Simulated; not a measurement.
Reactions of `[NH2][AlH][NH2]`.

Calculated with an electronic-structure code (gas phase, PBE0-D4/def2-TZVP geometries, no zero-point term in ΔE). CCSD(T)/CBS adds triple-zeta CCSD(T) − MP2 to the extrapolated MP2 energy (def2 sets, frozen cores). This one scheme is used for every species. Functionals use def2-TZVPP. For Br, Ga outer-core shells are correlated without core-valence functions, which leaves a few kJ/mol of doubt a bond. Scalar relativity is left out up to krypton. Each species was taken in one conformer, which may not be the lowest.

| reaction | PBE0-D4 (eV) | ωB97X-V (eV) |
| --- | --- | --- |
| `[NH2][AlH][NH2]` + dimethylamine → `C[N](C)[AlH][NH2]` + NH₃ | 0.03 | 0.05 |
| `[NH2][AlH][NH2]` + HBr → `[NH2][AlH][Br]` + NH₃ | -0.89 | -0.85 |
| `[NH2][AlH][NH2]` + `C[SiH2]C` → `C[SiH](C)[AlH][NH2]` + NH₃ | 0.82 | 0.97 |
| `[NH2][AlH][NH2]` + `[GaH3]` → `[NH2][AlH][GaH2]` + NH₃ | 0.55 | 0.69 |
| `[NH2][AlH][NH2]` + `C#CN` → `NC#[C][AlH][NH2]` + NH₃ | 0.05 | 0.11 |

Question: Give the CCSD(T)/CBS values in the same order. (Best estimate.)

Answer: Computed: 0.03, -0.86, 0.97, 0.65, 0.10 eV.

Largest T1 diagnostic: 0.013, for `[NH2][AlH][GaH2]`.

Wall times of runs on species here (2 to 15 atoms): PBE0-D4/def2-TZVPP single point (12 runs), 0.46 to 5.5 s each; PBE0-D4/def2-TZVP vibrational analysis (11 runs), 3.5 s to 3.8 min each. They ran on 2 to 4 threads of various AMD EPYC, Arm Neoverse and Intel Xeon processors (where recorded). Some hosts were shared, and the program was a development build.
